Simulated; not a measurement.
Program: an electronic-structure code. Geometries: PBE0-D4/def2-TZVP. ΔE: electronic, gas phase. CBS: MP2 limit from def2 TZ/QZ plus the TZ coupled-cluster correction, frozen cores. This one scheme is used for every species. Each species was taken in one conformer, which may not be the lowest.

Consider the ligand exchange at a B–F bond: `CB(F)F` + ethanol → `CCOB(C)F` + H–F.

```csv
species,CCSD(T)/CBS(def2) energy (Eh)
`CB(F)F`,-264.37561
`CCO`,-154.88256
`CCOB(C)F`,-318.86073
H–F,-100.39570
```

(1) Work out ΔE.

Largest T1 diagnostic among the species: 0.012.

Answers

(1) ΔE = (-318.86073) + (-100.39570) − (-264.37561) − (-154.88256) = 0.00174 Eh = +0.05 eV.

In def2-TZVPP, CCSD(T) changes the Hartree–Fock value by −0.16 eV (the triples alone add −0.02 eV) and MP2 changes it by −0.18 eV. The D4 term adds −0.08 eV with B3LYP and −0.05 eV with PBE0; it sums over pairs of atoms, weighted by their polarisabilities, and B3LYP, whose exchange is more repulsive, gets the larger term.

B3LYP here is the variant with VWN-RPA as its local correlation; programs differ in this.

Wall times of runs on species here: PBE0-D4/def2-TZVP vibrational analysis (3 runs), 1.2 to 63 s each. They ran on 2 to 4 threads of Arm Neoverse V1 (where recorded). Some shared hosts; development build.
